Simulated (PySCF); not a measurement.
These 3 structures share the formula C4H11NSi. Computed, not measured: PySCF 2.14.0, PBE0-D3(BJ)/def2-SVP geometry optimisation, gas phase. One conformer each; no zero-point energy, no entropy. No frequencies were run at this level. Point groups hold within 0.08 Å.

Task: Order them by energy at this level, lowest first, and give relative energies in kJ/mol.
A. `[CH3:1][N:2]1[CH2:3][CH2:4][CH2:5][SiH2:6]1` with C1–N2–C3–C4 -169°, N2–C3–C4–C5 -41°, C3–C4–C5–Si6 36°, C4–C5–Si6–N2 -19°
B. `[CH3:1][N:2]([SiH3:3])[CH:4]1[CH2:5][CH2:6]1` with C1–N2–C4–C5 -74°
C. `[H]/[N:6]=[CH:5]\[SiH2:4][CH:2]([CH3:1])[CH3:3]` with C1–C2–Si4–C5 -58°, C2–Si4–C5–N6 113°

Result: A (0.0), C (119.3), B (121.5).

As drawn, the lowest has an Si–C bond, which the highest lacks; the highest has a three-membered ring, which the lowest lacks. Neighbours about 10 kJ/mol apart or less ([H]/N=C\[SiH2]C(C)C and CN([SiH3])C1CC1) can change places with a better method, another conformer or zero-point energy.

| SMILES | E (Eh) | E rel (kJ/mol) | dipole (D) | point group | A, B, C (MHz) |
| --- | --- | --- | --- | --- | --- |
| CN1CCC[SiH2]1 | -502.69348 | 0.0 | 0.77 | C1 | 4200, 2767, 1806 |
| [H]/N=C\[SiH2]C(C)C | -502.64806 | 119.3 | 2.26 | C1 | 5198, 1553, 1310 |
| CN([SiH3])C1CC1 | -502.64722 | 121.5 | 0.89 | C1 | 4450, 2123, 1564 |

Task: How do the relative energies change in single points at PBE0/pcSseg-1 (no added dispersion term) on the same geometries?

Result: 
```json
{"SMILES": "CN1CCC[SiH2]1", "PBE0-D3(BJ)/def2-SVP (kJ/mol)": "0.0", "PBE0/pcSseg-1 (kJ/mol)": "0.0", "shift": "0.0"}
{"SMILES": "[H]/N=C\\[SiH2]C(C)C", "PBE0-D3(BJ)/def2-SVP (kJ/mol)": "119.3", "PBE0/pcSseg-1 (kJ/mol)": "107.8", "shift": "-11.5"}
{"SMILES": "CN([SiH3])C1CC1", "PBE0-D3(BJ)/def2-SVP (kJ/mol)": "121.5", "PBE0/pcSseg-1 (kJ/mol)": "120.6", "shift": "-0.9"}
```

Each column counts from its own lowest isomer. The order is unchanged; the largest shift is 11.5 kJ/mol.

Wall times with 17 atoms in the input: PBE0/pcSseg-1 NMR shielding (3 runs), 12 to 51 s each; PBE0-D3(BJ)/def2-SVP geometry optimisation (3 runs), 28 to 71 s each. They ran on one thread of AMD EPYC 9R45 or Intel Xeon at 2.7 GHz (where recorded). The times give a sense of scale, and aren't a controlled comparison. Some hosts were shared with other jobs.
